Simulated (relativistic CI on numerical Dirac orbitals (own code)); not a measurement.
At³²⁺: sensitivity of the levels to the model

Base calculation: Dirac-Coulomb-Breit CI, orbitals from a KLI potential per configuration, model QED (radiative potential, 1s self-energy scaled to tabulated hydrogen-like ionisation energies), unscaled Slater integrals.

Configuration list (outside the closed core [Ar] 3d10): 4s²4p⁶4d¹⁰4f⁷, 4s²4p⁶4d⁹4f⁸, 4s²4p⁶4d¹⁰4f⁶5s, 4s²4p⁶4d¹⁰4f⁵5s², 4s²4p⁶4d¹⁰4f⁶5p, 4s²4p⁵4d¹⁰4f⁸, 4s4p⁶4d¹⁰4f⁸, 4s²4p⁶4d¹⁰4f⁶6s, 4p⁶4d¹⁰4f⁹. Levels of other configurations are missing.

Variants: (1) P86 correlation estimate; (2) configuration mixing switched off; (3) non-relativistic limit. Shifts of the energy above 4s²4p⁶4d¹⁰4f⁷ ⁸S°7/2, in cm⁻¹, for the lowest level and the first level of each name with at least 55 % of one term (blank where a level changes its place among those of its configuration and J or its character, or is not in the variant):

```csv
Level,Base,Δ(1),Δ(2),Δ(3)
4s²4p⁶4d¹⁰4f⁷ ⁸S°7/2,0.0,0.0,0.0,0.0
4s²4p⁶4d¹⁰4f⁷ ⁶I°15/2,118253.8,+0.4,+622.1,-8270.6
4s²4p⁶4d¹⁰4f⁷ ⁶D°1/2,151109.1,+0.9,+1339.7,-28844.6
4s²4p⁶4d¹⁰4f⁷ ⁴N°21/2,183929.5,0.0,-59.0,-13355.9
```

At this charge energies of transitions that change n are usually good to better than 1 %, and those within a shell (Δn = 0) to a few per cent. Terms inside the open d or f shell come out 10 to 20 % too wide with unscaled integrals.

Ionisation energy from the two ground configurations alone: base 1238.63 eV; P86 correlation estimate 1240.78 eV. The NIST ASD value (theoretical) is 1250 eV.

LS names give the leading component of a level, which can be under half, so a name can repeat, a term be missing and a line seem to break the LS rules.

Cost: 4 timed runs behind this took 8.7 to 11 s of wall time each, on one thread (processor not recorded).
